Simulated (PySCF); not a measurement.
## How methods differ on the ionisation energy of Np⁺

Np⁺ [Rn] 5f4 6d1 7s1 (high-spin determinant) → Np²⁺ [Rn] 5f5 (high-spin determinant), as a difference of total energies. Computed with PySCF 2.14 in cc-pVDZ-X2C, with scalar relativity by spin-free X2C-1e. Correlated levels: valence: [Xe] 4f14 5d10 frozen. The calculations carry no spin-orbit coupling.

| method | ionisation energy (eV) |
| --- | --- |
| UHF | 11.350 |
| MP2 (valence) | 10.957 |
| SCS-MP2 (valence) | 11.095 |
| CCSD (valence) | 11.104 |
| CCSD(T) (valence) | 11.136 |

Task: How much does correlation contribute at CCSD(T) (valence)?

Result: 11.136 − (11.350) = -0.214 eV, measured against UHF.

A first-order spin-orbit estimate (lowest level to lowest level, LS coupling) adds 0.461 eV.

Errors of the correlated levels include the incompleteness of this basis and the frozen core.

One determinant can mix LS terms or lose the atom's symmetry, so its energy needn't be that of a pure term.

For comparison: 11.5 ± 0.4 eV (semi-empirical (NIST evaluation); NIST Atomic Spectra Database, ionization energies).
